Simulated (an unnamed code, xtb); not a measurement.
One start relaxed at several levels (xtb for GFN2-xTB, else the unnamed code in def2-TZVP; the unnamed code runs restricted): S3Si2, start arrangement: trigonal bipyramid, atoms in the order Si-S-S-S-Si.

```xyz
5

Si    -0.0656     0.9145    -0.8394
S     -0.9894    -0.2718     0.7016
S      1.0550    -0.6427     0.1377
S      0.5456     1.1565     1.2173
Si    -0.5456    -1.1565    -1.2173
```
Charge 0, spin multiplicity 1.

Bonds are judged by distance (1.2 times the sum of covalent radii, 1.32 for bridging hydrogen, 1.5 where pieces are held stiffly; atoms across a flat four-ring of two O, N, S or halogen bridges, and doubly bridged s-block atoms, are not joined).

```
level       first stationary point  lowering from it (kcal/mol)                                                                                                           final structure  point group  Si–Si bonds (Å)  S–S bonds (Å)  S–Si bonds (Å)  lowest mode (cm⁻¹)  rough cost (core-s, shared machine)
----------  ----------------------  ---------------------------  ------------------------------------------------------------------------------------------------------------------------  -----------  ---------------  -------------  --------------  ------------------  -----------------------------------
GFN2-xTB                   minimum                          0.0                         three-dimensional, 7 bonds (1 S with 2 neighbours, 2 S with 3 neighbours, 2 Si with 3 neighbours)          C2v            2.281          2.064           2.527                  79                                    -
PBE-D3(BJ)                 minimum                          0.0  three-dimensional, 7 bonds (1 S with 1 neighbour, 2 S with 3 neighbours, 1 Si with 3 neighbours, 1 Si with 4 neighbours)           Cs            2.322          2.098  1.963 to 2.402                 132                                  100
```

The multiplicity was held at 1; other spin states were not compared, and one may lie lower.
GFN2-xTB: Another start of this set ends 41.7 kcal/mol lower at this level (planar, 5 bonds (1 S with 1 neighbour, 2 S with 2 neighbours, 1 Si with 2 neighbours, 1 Si with 3 neighbours); C2v).
PBE-D3(BJ): Another start of this set ends 19.2 kcal/mol lower at this level (planar, 5 bonds (3 S with 2 neighbours, 2 Si with 2 neighbours); C2v).
